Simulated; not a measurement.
Input for B(H)2(OH)(MeCN) (C2H6BNO), SMILES OB.CC#N (of its parts, which are bonded in the computed structure), neutral, multiplicity 1, B3LYP-D3(BJ)/def2-SVP.

Input:
```yaml
crystal:
  periodic: [false, false, false]
  atoms:
    - {symbol: B, position_ang: [1.23147604, -0.36048319, -1.10516775]}
    - {symbol: H, position_ang: [1.74312864, -1.43656229, -1.02988065]}
    - {symbol: H, position_ang: [1.97558493, 0.56714914, -1.07352162]}
    - {symbol: O, position_ang: [0.19730555, -0.18582807, -2.07205996]}
    - {symbol: H, position_ang: [-0.21382963, -1.01407452, -2.31204982]}
    - {symbol: C, position_ang: [-1.32184731, 0.58965104, 1.95541440]}
    - {symbol: C, position_ang: [-0.32613741, 0.15010987, 1.02801554]}
    - {symbol: N, position_ang: [0.48229861, -0.19759679, 0.29203859]}
    - {symbol: H, position_ang: [-1.94246773, -0.25128095, 2.26469723]}
    - {symbol: H, position_ang: [-1.94668164, 1.34439127, 1.47736460]}
    - {symbol: H, position_ang: [-0.83974129, 1.02402982, 2.83085880]}
basis:
  gaussian:
    orbitals: def2-SVP
hamiltonian:
  xc: b3lyp
  dispersion: d3bj
relax: {f_tol: 0.002, max_steps: 200}
```

Program output:

```
WARN dft: RAYON_NUM_THREADS=1 ignored (pool sized by the plan → 1); use --threads N
Functional definition: B3LYP
integrals: 0.05 GiB planned
1123 factors; integrals over basis functions are off by at most 2.4e-4 eV
mean field: 0.36 GiB planned
mean field evaluation 1: about -6371.7939 eV, gradient 6.4e1 eV
mean field evaluation 2: about -6352.9146 eV, gradient 1.1e2 eV
mean field evaluation 4: about -6380.4494 eV, gradient 8.1e0 eV
mean field evaluation 8: about -6380.6325 eV, gradient 2.9e-1 eV
mean field evaluation 16: about -6380.6327 eV, gradient 4.6e-5 eV
mean field -6380.63272556 eV, -234.4839277162 hartree, gradient 4.6e-5 eV, S^2 0.000000; 0 other end points of the search recorded, 0 dependent functions left out
the calculation of the forces begins
reference -6380.63300472 eV, -234.4839379751 hartree; 19, 19 occupied and 81, 81 virtual orbitals, 1123 factors
relax step   1: F+E_penalty+E_count = -6380.92994855 eV  Δ(F+E_penalty+E_count) = +0.000e0 eV  max|allowed force component| = 6.694e-1 eV/Å  Δτ_max = 0.0000 Å  (27 SCF iters, accepted)
these checks for a lower state are left out or cut short: starts, cluster_reference, orbital_swaps, neighbouring_geometries, increment
integrals: 0.05 GiB planned
1123 factors; integrals over basis functions are off by at most 2.5e-4 eV
mean field: 0.36 GiB planned
[...]
integrals: 0.05 GiB planned
1123 factors; integrals over basis functions are off by at most 3.0e-4 eV
mean field: 0.36 GiB planned
mean field -6380.80911711 eV, -234.4904099858 hartree, gradient 1.4e-5 eV, S^2 0.000000; 0 other end points of the search recorded, 0 dependent functions left out
the calculation of the forces begins
reference -6380.80939948 eV, -234.4904203630 hartree; 19, 19 occupied and 81, 81 virtual orbitals, 1123 factors
relax step  29: F+E_penalty+E_count = -6381.09480514 eV  Δ(F+E_penalty+E_count) = +1.434e-5 eV  max|allowed force component| = 2.367e-2 eV/Å  Δτ_max = 0.0345 Å  (31 SCF iters, rejected (line search))
these checks for a lower state are left out or cut short: starts, cluster_reference, orbital_swaps, neighbouring_geometries, increment
integrals: 0.05 GiB planned
1123 factors; integrals over basis functions are off by at most 3.0e-4 eV
mean field: 0.36 GiB planned
mean field -6380.80913499 eV, -234.4904106432 hartree, gradient 1.5e-5 eV, S^2 0.000000; 0 other end points of the search recorded, 0 dependent functions left out
the calculation of the forces begins
reference -6380.80941726 eV, -234.4904210164 hartree; 19, 19 occupied and 81, 81 virtual orbitals, 1123 factors
relax step  30: F+E_penalty+E_count = -6381.09483739 eV  Δ(F+E_penalty+E_count) = -1.791e-5 eV  max|allowed force component| = 4.135e-3 eV/Å  Δτ_max = 0.0149 Å  (32 SCF iters, accepted)
these checks for a lower state are left out or cut short: starts, cluster_reference, orbital_swaps, neighbouring_geometries, increment
integrals: 0.05 GiB planned
1123 factors; integrals over basis functions are off by at most 3.0e-4 eV
mean field: 0.36 GiB planned
mean field -6380.80913594 eV, -234.4904106781 hartree, gradient 1.4e-5 eV, S^2 0.000000; 0 other end points of the search recorded, 0 dependent functions left out
the calculation of the forces begins
reference -6380.80941834 eV, -234.4904210561 hartree; 19, 19 occupied and 81, 81 virtual orbitals, 1123 factors
relax step  31: F+E_penalty+E_count = -6381.09483266 eV  Δ(F+E_penalty+E_count) = +4.732e-6 eV  max|allowed force component| = 2.118e-2 eV/Å  Δτ_max = 0.0334 Å  (31 SCF iters, rejected (line search))
these checks for a lower state are left out or cut short: starts, cluster_reference, orbital_swaps, neighbouring_geometries, increment
integrals: 0.05 GiB planned
1123 factors; integrals over basis functions are off by at most 3.0e-4 eV
mean field: 0.36 GiB planned
mean field evaluation 224: about -6380.8091 eV, gradient 4.3e-4 eV
mean field -6380.80914195 eV, -234.4904108987 hartree, gradient 1.5e-5 eV, S^2 0.000000; 0 other end points of the search recorded, 0 dependent functions left out
the calculation of the forces begins
reference -6380.80942427 eV, -234.4904212740 hartree; 19, 19 occupied and 81, 81 virtual orbitals, 1123 factors
relax step  32: F+E_penalty+E_count = -6381.09485217 eV  Δ(F+E_penalty+E_count) = -1.478e-5 eV  max|allowed force component| = 3.878e-3 eV/Å  Δτ_max = 0.0163 Å  (32 SCF iters, accepted)
these checks for a lower state are left out or cut short: starts, cluster_reference, orbital_swaps, neighbouring_geometries, increment
integrals: 0.05 GiB planned
1123 factors; integrals over basis functions are off by at most 3.0e-4 eV
mean field: 0.36 GiB planned
mean field -6380.80913961 eV, -234.4904108130 hartree, gradient 1.5e-5 eV, S^2 0.000000; 0 other end points of the search recorded, 0 dependent functions left out
the calculation of the forces begins
reference -6380.80942201 eV, -234.4904211908 hartree; 19, 19 occupied and 81, 81 virtual orbitals, 1123 factors
relax step  33: F+E_penalty+E_count = -6381.09485585 eV  Δ(F+E_penalty+E_count) = -3.675e-6 eV  max|allowed force component| = 1.304e-2 eV/Å  Δτ_max = 0.0237 Å  (31 SCF iters, accepted)
these checks for a lower state are left out or cut short: starts, cluster_reference, orbital_swaps, neighbouring_geometries, increment
integrals: 0.05 GiB planned
1123 factors; integrals over basis functions are off by at most 3.0e-4 eV
mean field: 0.36 GiB planned
mean field -6380.80914425 eV, -234.4904109835 hartree, gradient 8.4e-5 eV, S^2 0.000000; 0 other end points of the search recorded, 0 dependent functions left out
the calculation of the forces begins
reference -6380.80942663 eV, -234.4904213608 hartree; 19, 19 occupied and 81, 81 virtual orbitals, 1123 factors
relax step  34: F+E_penalty+E_count = -6381.09486244 eV  Δ(F+E_penalty+E_count) = -6.591e-6 eV  max|allowed force component| = 6.893e-3 eV/Å  Δτ_max = 0.0035 Å  (21 SCF iters, accepted)
these checks for a lower state are left out or cut short: starts, cluster_reference, orbital_swaps, neighbouring_geometries, increment
integrals: 0.05 GiB planned
1123 factors; integrals over basis functions are off by at most 3.0e-4 eV
mean field: 0.36 GiB planned
mean field -6380.80914640 eV, -234.4904110623 hartree, gradient 9.9e-6 eV, S^2 0.000000; 0 other end points of the search recorded, 0 dependent functions left out
the calculation of the forces begins
reference -6380.80942877 eV, -234.4904214395 hartree; 19, 19 occupied and 81, 81 virtual orbitals, 1123 factors
relax step  35: F+E_penalty+E_count = -6381.09486790 eV  Δ(F+E_penalty+E_count) = -5.466e-6 eV  max|allowed force component| = 2.059e-3 eV/Å  Δτ_max = 0.0043 Å  (23 SCF iters, accepted)
these checks for a lower state are left out or cut short: starts, cluster_reference, orbital_swaps, neighbouring_geometries, increment
integrals: 0.05 GiB planned
1123 factors; integrals over basis functions are off by at most 3.0e-4 eV
mean field: 0.36 GiB planned
mean field -6380.80913982 eV, -234.4904108205 hartree, gradient 1.2e-5 eV, S^2 0.000000; 0 other end points of the search recorded, 0 dependent functions left out
the calculation of the forces begins
reference -6380.80942220 eV, -234.4904211978 hartree; 19, 19 occupied and 81, 81 virtual orbitals, 1123 factors
relax step  36: F+E_penalty+E_count = -6381.09487146 eV  Δ(F+E_penalty+E_count) = -3.554e-6 eV  max|allowed force component| = 1.977e-3 eV/Å  Δτ_max = 0.0093 Å  (23 SCF iters, accepted)
these checks for a lower state are left out or cut short: starts, cluster_reference, orbital_swaps, neighbouring_geometries, increment
integrals: 0.05 GiB planned
1123 factors; integrals over basis functions are off by at most 3.0e-4 eV
mean field: 0.36 GiB planned
mean field evaluation 256: about -6380.8091 eV, gradient 1.3e-5 eV
mean field -6380.80913688 eV, -234.4904107125 hartree, gradient 1.3e-5 eV, S^2 0.000000; 0 other end points of the search recorded, 0 dependent functions left out
the calculation of the forces begins
reference -6380.80941930 eV, -234.4904210913 hartree; 19, 19 occupied and 81, 81 virtual orbitals, 1123 factors
relax step  37: F+E_penalty+E_count = -6381.09487460 eV  Δ(F+E_penalty+E_count) = -3.142e-6 eV  max|allowed force component| = 7.751e-3 eV/Å  Δτ_max = 0.0268 Å  (30 SCF iters, accepted)
these checks for a lower state are left out or cut short: starts, cluster_reference, orbital_swaps, neighbouring_geometries, increment
integrals: 0.05 GiB planned
1123 factors; integrals over basis functions are off by at most 3.0e-4 eV
mean field: 0.36 GiB planned
mean field -6380.80914082 eV, -234.4904108572 hartree, gradient 1.8e-5 eV, S^2 0.000000; 0 other end points of the search recorded, 0 dependent functions left out
the calculation of the forces begins
reference -6380.80942322 eV, -234.4904212355 hartree; 19, 19 occupied and 81, 81 virtual orbitals, 1123 factors
relax step  38: F+E_penalty+E_count = -6381.09487794 eV  Δ(F+E_penalty+E_count) = -3.345e-6 eV  max|allowed force component| = 1.253e-3 eV/Å  Δτ_max = 0.0007 Å  (20 SCF iters, accepted)
these checks for a lower state are left out or cut short: starts, cluster_reference, orbital_swaps, neighbouring_geometries, increment
integrals: 0.05 GiB planned
1123 factors; integrals over basis functions are off by at most 3.0e-4 eV
mean field: 0.36 GiB planned
mean field -6380.80914186 eV, -234.4904108956 hartree, gradient 2.1e-5 eV, S^2 0.000000; 0 other end points of the search recorded, 0 dependent functions left out
the calculation of the forces begins
reference -6380.80942427 eV, -234.4904212740 hartree; 19, 19 occupied and 81, 81 virtual orbitals, 1123 factors
relax step  39: F+E_penalty+E_count = -6381.09487901 eV  Δ(F+E_penalty+E_count) = -1.061e-6 eV  max|allowed force component| = 1.257e-3 eV/Å  Δτ_max = 0.0065 Å  (22 SCF iters, accepted)
these checks for a lower state are left out or cut short: starts, cluster_reference, orbital_swaps, neighbouring_geometries, increment
integrals: 0.05 GiB planned
1123 factors; integrals over basis functions are off by at most 3.0e-4 eV
mean field: 0.36 GiB planned
mean field -6380.80914639 eV, -234.4904110621 hartree, gradient 1.2e-5 eV, S^2 0.000000; 0 other end points of the search recorded, 0 dependent functions left out
the calculation of the forces begins
reference -6380.80942881 eV, -234.4904214408 hartree; 19, 19 occupied and 81, 81 virtual orbitals, 1123 factors
relax step  40: F+E_penalty+E_count = -6381.09487991 eV  Δ(F+E_penalty+E_count) = -9.054e-7 eV  max|allowed force component| = 1.269e-3 eV/Å  Δτ_max = 0.0090 Å  (23 SCF iters, accepted)
integrals: 0.05 GiB planned
1123 factors; integrals over basis functions are off by at most 3.0e-4 eV
mean field: 0.36 GiB planned
mean field evaluation 288: about -6380.8091 eV, gradient 2.6e-4 eV
mean field -6380.80914639 eV, -234.4904110621 hartree, gradient 1.2e-5 eV, S^2 0.000000; 1 other end points of the search recorded, 0 dependent functions left out
the calculation of the forces begins
reference -6380.80942881 eV, -234.4904214408 hartree; 19, 19 occupied and 81, 81 virtual orbitals, 1123 factors
Total energy: -6381.09516233 eV, -234.5009219540 hartree
Atom 0 at     1.221797    -0.434585    -1.190893 Å, force     0.000758    -0.000223     0.000073 eV/Å
Atom 1 at     1.475535    -1.611712    -0.946257 Å, force    -0.000226    -0.000005     0.000201 eV/Å
Atom 2 at     2.126971     0.346381    -0.931228 Å, force    -0.000054     0.000096     0.000150 eV/Å
Atom 3 at     0.522954    -0.129670    -2.380233 Å, force    -0.000045     0.000502    -0.000241 eV/Å
Atom 4 at     0.059339    -0.900594    -2.721858 Å, force    -0.000036    -0.000366     0.000065 eV/Å
Atom 5 at    -1.349000     0.623421     2.111190 Å, force    -0.000536     0.000421     0.000466 eV/Å
Atom 6 at    -0.493819     0.229483     1.002640 Å, force     0.000884    -0.000342     0.000973 eV/Å
Atom 7 at     0.186888    -0.074198     0.124333 Å, force    -0.001269     0.000267    -0.000992 eV/Å
Atom 8 at    -1.596370    -0.252295     2.729822 Å, force     0.000218     0.000555    -0.000429 eV/Å
Atom 9 at    -2.280433     1.062859     1.723604 Å, force     0.000701    -0.000330     0.000217 eV/Å
Atom 10 at    -0.834772     1.370414     2.734589 Å, force    -0.000396    -0.000575    -0.000484 eV/Å
Dipole moment:    -1.011471     0.097889     1.134022 e Å
```

Self-consistency was reached.

Cost: roughly 2.1 core-minutes.
